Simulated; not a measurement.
One start relaxed at several levels (unnamed code in def2-TZVP; PBE unrestricted, r2SCAN unrestricted, B3LYP (VWN5) unrestricted, PBE0 unrestricted): [H9Si4]+, multiplicity 1.

```xyz
13

Si    -0.6313     2.2783    -0.0362
Si     0.0062    -0.0692     0.0456
Si     2.2645    -0.4989     0.3536
Si    -1.6606    -1.7517    -0.3267
H     -0.0003     2.8402    -1.2202
H     -0.1635     2.8590     1.2332
H     -2.1064     2.3834    -0.1336
H      3.0310     0.3508    -0.5372
H      2.5334    -1.9215     0.1156
H      2.5429    -0.2003     1.7444
H     -1.1627    -2.9695     0.2925
H     -1.7386    -1.9665    -1.7462
H     -2.9147    -1.3340     0.2154
```
Charge +1, spin multiplicity 1.

Saddle points are followed down their imaginary modes. Bonds are judged by distance (1.2 times the sum of covalent radii, 1.32 for bridging hydrogen, 1.5 where pieces are held stiffly; atoms across a flat four-ring of two O, N, S or halogen bridges, and doubly bridged s-block atoms, are not joined).

| level | first stationary point | lowering from it (kcal/mol) | final structure | point group | Si–Si bonds (Å) | Si–H bonds (Å) | lowest mode (cm⁻¹) | rough cost (core-s, shared machine) |
|---|---|---|---|---|---|---|---|---|
| PBE | probably a shallow saddle point (48i cm⁻¹; another run reaches a lower structure with the same bonds) | 0.1 | same bonds | Cs | 2.360 to 2.362 | 1.488 to 1.501 | 44 | 800 |
| r2SCAN | minimum | 0.0 | same bonds | Cs | 2.348 to 2.350 | 1.478 to 1.490 | 49 | 1000 |
| B3LYP (VWN5) | minimum | 0.0 | same bonds | Cs | 2.375 to 2.376 | 1.474 to 1.483 | 28 | 1000 |
| PBE0 | minimum | 0.0 | same bonds | Cs | ? | ? | 32 | 2000 |

### Question
Estimate the withheld PBE0 entries.

### Answer

- PBE0, Si–Si bonds (Å): 2.357 to 2.358
- PBE0, Si–H bonds (Å): 1.478 to 1.489

No other multiplicity that converged ends lower. At the end point <S²> = 0.00.
